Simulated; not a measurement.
`C=N[SiH](N)F`. Total charge 0; spin multiplicity 1.

```xyz
10

C     1.399    1.369   -0.351
N     1.018    0.172   -0.424
Si   -0.220   -0.523    0.564
N    -1.334   -1.232   -0.490
F    -0.886    0.600    1.502
H     2.201    1.733   -1.005
H     0.976    2.111    0.341
H     0.355   -1.499    1.511
H    -2.141   -1.746   -0.185
H    -1.369   -0.986   -1.464
```

Question: What are the harmonic wavenumbers in cm⁻¹ at PBE0-D4/def2-TZVP (finite differences of forces, unscaled)? (An estimate is asked.)

Answer: the program gave: 71, 99, 178, 229, 261, 353, 404, 543, 703, 755, 824, 879, 911, 947, 1139, 1228, 1522, 1574, 1767, 2268, 2992, 3071, 3634, 3733.

Question: Is this a minimum?

Answer: Yes, all 24 modes are real.

Question: Give the ideal-gas thermochemistry at 298.15 K and 1 bar (rigid rotor, harmonic oscillator; point group C1, symmetry number 1).

Answer: Zero-point energy 180.0 kJ/mol; H(298) − E = 201.5 kJ/mol; entropy 347.9 J/(mol·K), of which translation 165.3, rotation 109.9, vibration 72.8; G(298) − E = 97.8 kJ/mol. Modes under 100 cm⁻¹ are hindered rotations or soft bends, so the harmonic entropy is rough.

Question: And at 400, 500, 600, 800 and 1000 K?

Answer: 
| T (K) | H − E (kJ/mol) | S (J/mol/K) | G − E (kJ/mol) |
| --- | --- | --- | --- |
| 400 | 213.5 | 382.1 | 60.6 |
| 500 | 226.8 | 411.8 | 20.9 |
| 600 | 241.4 | 438.4 | -21.7 |
| 800 | 273.6 | 484.6 | -114.1 |
| 1000 | 308.9 | 523.9 | -215.1 |

Wall-clock times of runs on this molecule (10 atoms): PBE0-D4/def2-TZVP relaxation, 59 s; PBE0-D4/def2-TZVP vibrational analysis, 2.1 min. They ran on 4 threads of Arm Neoverse V1. The hosts were shared, and the program was a development build.
